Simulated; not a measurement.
Stepwise reaction of `COB(F)F` with ammonia, as a gas-phase model of exchange steps in deposition or etching. ΔE in kJ/mol.

Gas-phase electronic energies from the program, PBE0-D4/def2-TZVP geometries. CCSD(T)/CBS is the MP2 limit (def2-TZVPP, def2-QZVPP) plus CCSD(T) − MP2 in def2-TZVPP, frozen cores. This one scheme is used for every species. DFT in def2-TZVPP. B3LYP here is the variant with VWN-RPA as its local correlation; programs differ in this. Each species was taken in one conformer, which may not be the lowest.

```tsv
step	reaction	PBE-D4	B3LYP-D4	ωB97M-V	CCSD(T)/CBS
2	`COB(N)F` + NH₃ → `COB(N)N` + H–F	61.0	66.2	65.4	59.8
```

**Question.** Give the row of step 1, `COB(F)F` + NH₃ → `COB(N)F` + H–F. (Estimate.)

**Answer.** Computed: 
```
step                           reaction  PBE-D4  B3LYP-D4  ωB97M-V  CCSD(T)/CBS
   1  `COB(F)F` + NH₃ → `COB(N)F` + H–F    37.2      40.6     40.3         36.9
```

**Question.** By hand: ΔE of the 2 steps together at CCSD(T)/CBS.

**Answer.** (36.9) + (59.8) = 96.7 kJ/mol, or 48.3 kJ/mol a step.

In ΔE each step is higher than the one before. All are uphill at CCSD(T)/CBS. PBE-D4 differs from CCSD(T)/CBS by 0.3 to 1.2 kJ/mol a step. Isolated molecules leave out the surface, adducts and barriers. Largest T1 diagnostic: 0.012.

Wall-clock times of runs on species here (2 to 12 atoms): PBE-D4/def2-TZVPP single point (5 runs), 0.2 to 3.9 s each; PBE0-D4/def2-TZVP vibrational analysis (4 runs), 1.2 s to 1.9 min each. They ran on 2 to 4 threads of AMD EPYC 7R13 or Arm Neoverse V2 (where recorded). Some hosts were shared with other jobs. The program was a development build.
